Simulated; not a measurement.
The numbers below are computed, except where a source is named.
Species: U LXII. Configuration: [Ar] 3d10 4s2 4p1.

Code: a radial shooting solver on a logarithmic mesh with Libxc functionals. Model: non-relativistic Kohn-Sham, LDA (Slater exchange, Perdew-Wang correlation), spin-unpolarised, spherical densities, point nucleus; relativity is left out, which matters for an element this heavy.

Energy parts (eV):
| part | energy |
|---|---|
| total | -613360.85 |
| kinetic | 613273.58 |
| electron-nucleus | -1318992.25 |
| Hartree | 99964.95 |
| exchange-correlation | -7607.14 |

Orbitals (lengths in bohr, moments of r in powers of bohr):
orbital  occ.  eigenvalue (eV)      <r^2>
1s          2        -104059.2  0.0003611
2s          2        -21009.89   0.005518
2p          6        -20464.56   0.004048
3s          2        -7771.908    0.03182
3p          6        -7516.806    0.02888
3d         10        -7051.483    0.02165
4s          2        -3977.499     0.1140
4p          1        -3862.461     0.1107

The highest occupied level is 4p at -3862.5 eV. For comparison, the ionisation energy in NIST's Atomic Spectra Database is 4299 eV (theoretical). In exact Kohn-Sham theory the highest level is minus the ionisation energy; the functional's error, spin-orbit coupling or QED terms that a run lacks, the filling of open shells and the uncertainty of a tabulated value can all part the two. Summed over all electrons, <r^2> = 0.8282 bohr^2, which gives a Langevin (diamagnetic) susceptibility term of -0.656 x 10^-6 cm^3/mol. The density falls to 0.001 e/bohr^3 at r = 0.77 bohr. The electron density at the nucleus is 5.628e+05 e/bohr^3. Virial ratio -V/T = 2.00014.

Beside tabulated values, note that spin-unpolarised runs miss the spin-polarisation part of the exchange energy of open shells.

Time and hardware: the calculation behind this took 0.07 s of wall time on one thread (processor not recorded).
